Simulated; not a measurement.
Molecular dynamics of C

input.yaml

```yaml
accuracy: low
crystal:
  lattice:
    - [0.0, 3.68524, 3.68524]
    - [3.68524, 0.0, 3.68524]
    - [3.68524, 3.68524, 0.0]
  atoms:
    - { symbol: C, position: [0.0, 0.0, 0.0] }
    - { symbol: C, position: [0.125, 0.125, 0.125] }
    - { symbol: C, position: [0.0, 0.0, 0.5] }
    - { symbol: C, position: [0.125, 0.125, 0.625] }
    - { symbol: C, position: [0.0, 0.5, 0.0] }
    - { symbol: C, position: [0.125, 0.625, 0.125] }
    - { symbol: C, position: [0.0, 0.5, 0.5] }
    - { symbol: C, position: [0.125, 0.625, 0.625] }
    - { symbol: C, position: [0.5, 0.0, 0.0] }
    - { symbol: C, position: [0.625, 0.125, 0.125] }
    - { symbol: C, position: [0.5, 0.0, 0.5] }
    - { symbol: C, position: [0.625, 0.125, 0.625] }
    - { symbol: C, position: [0.5, 0.5, 0.0] }
    - { symbol: C, position: [0.625, 0.625, 0.125] }
    - { symbol: C, position: [0.5, 0.5, 0.5] }
    - { symbol: C, position: [0.625, 0.625, 0.625] }
basis:
  ecutwfc: 420.0
kpoints:
  mp_grid: { grid: [3, 3, 3] }
hamiltonian:
  xc: pbe
scf:
  occupations: { method: fermi_dirac, width: 0.17 }
  lower_state_search: "off"
md:
  timestep: 1
  n_steps: 250
  ensemble: nvt_langevin
  temperature: 300.0
  initial_velocities: maxwell_boltzmann
  seed: 20508
  friction: 0.02
  temperature_schedule: [{ n_steps: 250, end_temperature: 2000.0 }]
```

Run as:

```bash
$ dft run input.yaml --threads 1 --pin off --max-ram 3072MiB --backend cpu --events-out ev --progress --plain --runs-dir out
```

It starts from a structure without forces on its atoms.

Output, in part (step lines):

```
md step     0: t =     0.00 fs  T =   281.2 K (target 300.0 K)  F+E_penalty+E_count = -4011.82550646 eV  E_kin = 0.581670 eV  (7 SCF iters)
md step     1: t =     1.00 fs  T =   288.6 K (target 303.4 K)  F+E_penalty+E_count = -4011.80570768 eV  E_kin = 0.596968 eV  (6 SCF iters)
md step     2: t =     2.00 fs  T =   242.9 K (target 310.2 K)  F+E_penalty+E_count = -4011.75033471 eV  E_kin = 0.502300 eV  (6 SCF iters)
md step     3: t =     3.00 fs  T =   207.3 K (target 317.0 K)  F+E_penalty+E_count = -4011.66954869 eV  E_kin = 0.428645 eV  (6 SCF iters)
md step     4: t =     4.00 fs  T =   154.1 K (target 323.8 K)  F+E_penalty+E_count = -4011.57861781 eV  E_kin = 0.318663 eV  (7 SCF iters)
md step     5: t =     5.00 fs  T =   114.3 K (target 330.6 K)  F+E_penalty+E_count = -4011.49618912 eV  E_kin = 0.236468 eV  (5 SCF iters)
md step     6: t =     6.00 fs  T =    88.1 K (target 337.4 K)  F+E_penalty+E_count = -4011.43165833 eV  E_kin = 0.182164 eV  (5 SCF iters)
md step     7: t =     7.00 fs  T =    80.0 K (target 344.2 K)  F+E_penalty+E_count = -4011.39278129 eV  E_kin = 0.165489 eV  (4 SCF iters)
[... lines left out ...]
md step   249: t =   249.00 fs  T =  1525.7 K (target 1989.8 K)  F+E_penalty+E_count = -4008.43005643 eV  E_kin = 3.155309 eV  (6 SCF iters)
md step   250: t =   250.00 fs  T =  1598.5 K (target 1996.6 K)  F+E_penalty+E_count = -4008.40448779 eV  E_kin = 3.306029 eV  (7 SCF iters)
```

The steps, from the saved trajectory:

```json
{"time (fs)": "0.0", "T (K)": "281", "potential energy less start (eV)": "0.000"}
{"time (fs)": "8.0", "T (K)": "84", "potential energy less start (eV)": "0.441"}
{"time (fs)": "16.0", "T (K)": "189", "potential energy less start (eV)": "0.322"}
{"time (fs)": "24.0", "T (K)": "182", "potential energy less start (eV)": "0.446"}
{"time (fs)": "32.0", "T (K)": "230", "potential energy less start (eV)": "0.435"}
{"time (fs)": "40.0", "T (K)": "280", "potential energy less start (eV)": "0.592"}
{"time (fs)": "48.0", "T (K)": "293", "potential energy less start (eV)": "0.939"}
{"time (fs)": "56.0", "T (K)": "397", "potential energy less start (eV)": "0.858"}
{"time (fs)": "64.0", "T (K)": "679", "potential energy less start (eV)": "0.600"}
{"time (fs)": "72.0", "T (K)": "450", "potential energy less start (eV)": "1.084"}
{"time (fs)": "80.0", "T (K)": "670", "potential energy less start (eV)": "0.843"}
{"time (fs)": "88.0", "T (K)": "500", "potential energy less start (eV)": "1.617"}
{"time (fs)": "96.0", "T (K)": "851", "potential energy less start (eV)": "1.216"}
{"time (fs)": "104.0", "T (K)": "907", "potential energy less start (eV)": "1.583"}
{"time (fs)": "112.0", "T (K)": "729", "potential energy less start (eV)": "2.147"}
{"time (fs)": "120.0", "T (K)": "980", "potential energy less start (eV)": "2.157"}
{"time (fs)": "128.0", "T (K)": "864", "potential energy less start (eV)": "1.673"}
{"time (fs)": "136.0", "T (K)": "771", "potential energy less start (eV)": "1.372"}
{"time (fs)": "144.0", "T (K)": "759", "potential energy less start (eV)": "1.355"}
{"time (fs)": "152.0", "T (K)": "787", "potential energy less start (eV)": "1.381"}
{"time (fs)": "160.0", "T (K)": "891", "potential energy less start (eV)": "1.272"}
{"time (fs)": "168.0", "T (K)": "1075", "potential energy less start (eV)": "1.969"}
{"time (fs)": "176.0", "T (K)": "1378", "potential energy less start (eV)": "1.685"}
{"time (fs)": "184.0", "T (K)": "1481", "potential energy less start (eV)": "2.749"}
{"time (fs)": "192.0", "T (K)": "1157", "potential energy less start (eV)": "3.212"}
{"time (fs)": "200.0", "T (K)": "1430", "potential energy less start (eV)": "2.555"}
{"time (fs)": "208.0", "T (K)": "1394", "potential energy less start (eV)": "3.435"}
{"time (fs)": "216.0", "T (K)": "1376", "potential energy less start (eV)": "3.314"}
{"time (fs)": "224.0", "T (K)": "1707", "potential energy less start (eV)": "2.399"}
{"time (fs)": "232.0", "T (K)": "1613", "potential energy less start (eV)": "3.496"}
{"time (fs)": "240.0", "T (K)": "1753", "potential energy less start (eV)": "3.511"}
{"time (fs)": "248.0", "T (K)": "1553", "potential energy less start (eV)": "3.345"}
```

The run went to its last step. The schedule's set-point averaged 1575 K over the second half and the system 1281 K, so it lags behind the ramp. A run of 0.25 ps of so small a system gives no equilibrium averages. Limits of this set-up: low accuracy level.

Mean squared displacements from the first frame to the last, about the centre of mass: C 0.02 Å².

Last frame:

```xyz
16
Lattice="0.0000 3.6852 3.6852 3.6852 0.0000 3.6852 3.6852 3.6852 0.0000" Properties=species:S:1:pos:R:3
C -0.129 -0.384 -0.454
C 0.924 0.765 0.408
C 1.792 1.713 -0.454
C 2.749 2.538 0.560
C 1.736 -0.186 1.317
C 2.677 0.612 2.212
C 3.726 1.530 1.393
C 4.477 2.509 2.358
C -0.100 1.500 1.375
C 0.834 2.257 2.377
C 1.793 3.325 1.581
C 2.689 4.370 2.267
C 1.731 1.344 3.188
C 2.619 2.488 4.031
C 3.577 3.360 3.212
C 4.486 4.332 4.182
```

Run time: 22 min on 1 thread of Arm Neoverse V1, on a shared host, peak memory 0.35 GiB.
